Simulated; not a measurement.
The structure below was handed to an optimiser as a first guess. [TiH(OH)2]+, start shape: T-shaped, trans H/O.

```xyz
6

Ti    -0.9984     0.0000     0.3742
H     -0.9984     0.0000     2.3608
O     -0.9984     0.0000    -1.9763
H     -0.1192     0.0000    -2.3863
O      1.3522     0.0000     0.3742
H      1.7621     0.0000     1.2534
```
Charge +1, spin multiplicity 1.

### Question
What does the optimisation end at, by PBE/def2-TZVP, restricted?

### Answer
After 18 energy evaluations the energy has fallen by 558.6 kJ/mol and the intended bonds are there, in a shape that is trigonal planar. The end point (C2v): first-order saddle, 300i cm⁻¹. The lowest imaginary mode moves mainly H2. The symmetry of the start probably held the run here.
Pushed off the saddle, the structure relaxes by a further 32.90 kJ/mol and now the bonds are those of the previous point, in a shape that is pyramidal, angles summing to 309° (now against before: sorted bond angles differing by up to 21°; H–O–Ti–H torsions 92° against 180°). The end point (Cs): minimum.

Final geometry:
Bond lengths (Å): Ti1–H2 1.665, Ti1–O3 1.722, Ti1–O5 1.722, O3–H4 0.977, O5–H6 0.977; angles (°): H2–Ti1–O3 98.0, H2–Ti1–O5 98.0, O3–Ti1–O5 112.8, Ti1–O3–H4 159.1, Ti1–O5–H6 159.1.

Bonds are judged by distance (1.2 times the sum of covalent radii, 1.32 for bridging hydrogen, 1.5 where pieces are held stiffly; atoms across a flat four-ring of two O, N, S or halogen bridges, and doubly bridged s-block atoms, are not joined).
